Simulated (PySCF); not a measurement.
C₄H₁₀N, SMILES C(C)[N]CC, multiplicity 2.

Coordinates come from a TPSSh-D3(BJ)/def2-SVP optimisation. The isomer is the one that the SMILES or the coordinates give; other isomers of the formula were not compared. The values are those of a single conformer.

Two levels are set side by side: PBE/def2-TZVP (PySCF) and B3LYP/def2-TZVP (PySCF). Same geometry, gas phase. Differences are taken from unrounded values.

```
quantity                     B3LYP   PBE  PBE minus B3LYP
---------------------------  -----  ----  ---------------
α-spin orbital gap (eV)       7.70  5.91            -1.79
β-spin orbital gap (eV)       4.51  2.29            -2.22
dipole moment (D)             1.54  1.50            -0.03
mean polarisability (bohr³)   60.7  63.1              2.4
```

Loosely held outer electrons make PBE densities more polarisable. Differences between two approximate levels are no errors against the true value.

Rough cost on one machine, each run with all the roots and properties that it gave: B3LYP against PBE within a factor of 2.
